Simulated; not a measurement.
Removal energies from the seaborgium ion Sg17+, [Hg] 5f(5/2: 6, 7/2: 1) 6p(1/2: 2, 3/2: 0), by Delta-SCF beside the eigenvalue of the level emptied. Method: Dirac Kohn-Sham, PBE, spin-unpolarised, spherical densities, finite nucleus; Fermi nuclear charge, rms radius of each element as measured or else 0.836 A^(1/3) + 0.57 fm; computed with a radial shooting solver on a logarithmic mesh with Libxc functionals. Sub-shells are occupied by j as written (lower j first in brackets).

removed from,final configuration,Delta-SCF (eV),-eigenvalue (eV)
5f7/2,"[Hg] 5f(5/2: 6, 7/2: 0) 6p(1/2: 2, 3/2: 0)",369.66,355.14
6p1/2,"[Hg] 5f(5/2: 6, 7/2: 1) 6p(1/2: 1, 3/2: 0)",370.24,359.04
5f5/2,"[Hg] 5f(5/2: 5, 7/2: 1) 6p(1/2: 2, 3/2: 0)",374.90,360.21
6s1/2,"[Xe] 4f14 5d10 5f(5/2: 6, 7/2: 1) 6s1 6p(1/2: 2, 3/2: 0)",407.17,395.51

Cost: 5 timed runs behind this took 0.39 to 0.41 s of wall time each (median 0.39 s), on one thread (processor not recorded).
